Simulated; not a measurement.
`F[Si](Cl)(Cl)[O][GeH3]` + `CS[SiH3]` → `CS[Si](F)(Cl)Cl` + `[SiH3][O][GeH3]`  (redistribution)

Calculated with an electronic-structure code (gas phase, PBE0-D4/def2-TZVP geometries, no zero-point term in ΔE). CCSD(T)/CBS is the MP2 limit (def2-TZVPP, def2-QZVPP) plus CCSD(T) − MP2 in def2-TZVPP, frozen cores. DFT in def2-TZVPP. B3LYP here is the variant with VWN-RPA as its local correlation; programs differ in this. For Ge outer-core shells are correlated without core-valence functions, which leaves a few kJ/mol of doubt a bond. Scalar relativity is left out up to krypton. Each species was taken in one conformer, which may not be the lowest.

`F[Si](Cl)(Cl)[O][GeH3]`:

Cartesian coordinates in Å:
```
F -2.374 1.561 -0.254
Si -1.484 0.265 -0.152
Cl -1.755 -0.808 -1.853
Cl -2.152 -0.823 1.424
O 0.037 0.696 0.033
Ge 1.641 -0.089 0.174
H 1.577 -1.042 1.374
H 1.898 -0.832 -1.141
H 2.612 1.072 0.395
```

`CS[SiH3]`:

Cartesian coordinates in Å:
```
C 0.089 1.427 -0.527
S 1.262 0.286 0.261
Si -0.022 -1.385 0.531
H -0.276 1.023 -1.472
H 0.633 2.350 -0.725
H -0.750 1.646 0.133
H 0.795 -2.440 1.179
H -0.548 -1.873 -0.773
H -1.184 -1.035 1.392
```

`CS[Si](F)(Cl)Cl`:

Z-matrix (Å, degrees):
```
C
S 1 1.820
H 1 1.089 2 111.0
H 1 1.089 2 105.9 3 118.4
H 1 1.089 2 110.8 3 -123.3
Si 2 2.088 1 99.3 3 61.9
Cl 6 2.022 2 108.1 1 178.9
F 6 1.585 2 111.7 1 -61.8
Cl 6 2.033 2 112.9 1 56.4
```

`[SiH3][O][GeH3]`:

Z-matrix (Å, degrees):
```
Si
O 1 1.633
H 1 1.484 2 108.2
H 1 1.490 2 111.0 3 120.0
H 1 1.490 2 111.0 3 -120.0
Ge 2 1.776 1 134.7 3 179.5
H 6 1.532 2 105.5 1 -179.4
H 6 1.538 2 108.4 1 60.7
H 6 1.538 2 108.4 1 -59.6
```

(1) Is it downhill or uphill in electronic energy at CCSD(T)/CBS, and by how much? (Estimate.)

(2) What do these levels give: r2SCANh-D4, CAM-B3LYP-D4, B3LYP, BHLYP, HF/def2-SVP, CCSD(T)/def2-TZVPP? (Best estimate.)

Largest T1 diagnostic among the species: 0.012.

Results:

(1) The calculation gave: Uphill: ΔE = +28.0 kJ/mol.

(2) Computed: r2SCANh-D4 28.8, CAM-B3LYP-D4 27.8, B3LYP 27.3, BHLYP 30.1, HF/def2-SVP 32.3, CCSD(T)/def2-TZVPP 29.3 kJ/mol.

Leaving LDA and LC-ωPBE aside and taking each functional with its dispersion term where it has one, the values, not all of them listed here, spread over 6.8 kJ/mol, from BLYP-D4 to r2SCAN0-D4. In def2-TZVPP, CCSD(T) changes the Hartree–Fock value by −4.7 kJ/mol (the triples alone add −1.4 kJ/mol) and MP2 changes it by −8.1 kJ/mol. From BLYP to BHLYP (50 % exact exchange), in def2-TZVPP and without D4, ΔE moves by +5.3 kJ/mol.

Wall times of runs on species here (9 atoms): PBE0-D4/def2-TZVPP single point (4 runs), 1.2 to 5.5 s each on 2 to 4 threads, plus one NVIDIA H100 GPU for one of the runs; r2SCAN0-D4/def2-TZVPP single point (4 runs), 2.2 to 7 s each on 2 to 4 threads, plus one NVIDIA H100 GPU for one of the runs; MP2/def2-QZVPP single point (3 runs), 6.5 to 22 s each on 2 to 4 threads; CCSD(T)/def2-QZVPP single point, 75 s on one NVIDIA H100 GPU, with 3 threads. The processor was Arm Neoverse V2 (where recorded). Some hosts and some GPUs were shared, and the program was a development build.
